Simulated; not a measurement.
Reaction (ligand exchange at a B–C bond): `C=CB(C)[SiH3]` + H–F → `CB(F)[SiH3]` + `C=C`

Calculated with an electronic-structure code (gas phase, PBE0-D4/def2-TZVP geometries, no zero-point term in ΔE). CCSD(T)/CBS is the MP2 limit (def2-TZVPP, def2-QZVPP) plus CCSD(T) − MP2 in def2-TZVPP, frozen cores. This one scheme is used for every species. One conformer a species, not always the lowest.

```json
{"species": "`C=CB(C)[SiH3]`", "MP2/def2-TZVPP energy (Eh)": "-433.21741"}
{"species": "H–F", "MP2/def2-TZVPP energy (Eh)": "-100.33585"}
{"species": "`CB(F)[SiH3]`", "MP2/def2-TZVPP energy (Eh)": "-455.19626"}
{"species": "`C=C`", "MP2/def2-TZVPP energy (Eh)": "-78.40049"}
```

Work out ΔE.

ΔE = (-455.19626) + (-78.40049) − (-433.21741) − (-100.33585) = -0.04349 Eh = -114.2 kJ/mol. CCSD(T)/CBS gives -117.2 kJ/mol.

Largest T1 diagnostic among the species: 0.013.

The D4 term adds +11.6 kJ/mol with B3LYP and +6.6 kJ/mol with PBE0; it sums over pairs of atoms, weighted by their polarisabilities, and B3LYP, whose exchange is more repulsive, gets the larger term. In def2-TZVPP, CCSD(T) changes the Hartree–Fock value by +25.6 kJ/mol (the triples alone add +3.9 kJ/mol) and MP2 changes it by +32.5 kJ/mol.

B3LYP here is the variant with VWN-RPA as its local correlation; programs differ in this.

Wall-clock times of runs on species here (2 to 14 atoms): PBE0-D4/def2-TZVPP single point (4 runs), 0.15 to 3.4 s each; CCSD(T)/def2-TZVPP single point (4 runs), 0.25 s to 3.4 min each. They ran on 2 to 4 threads of AMD EPYC 7R13 or Arm Neoverse V1 (where recorded). Some hosts were shared, so the times are rough. The program was a development build.
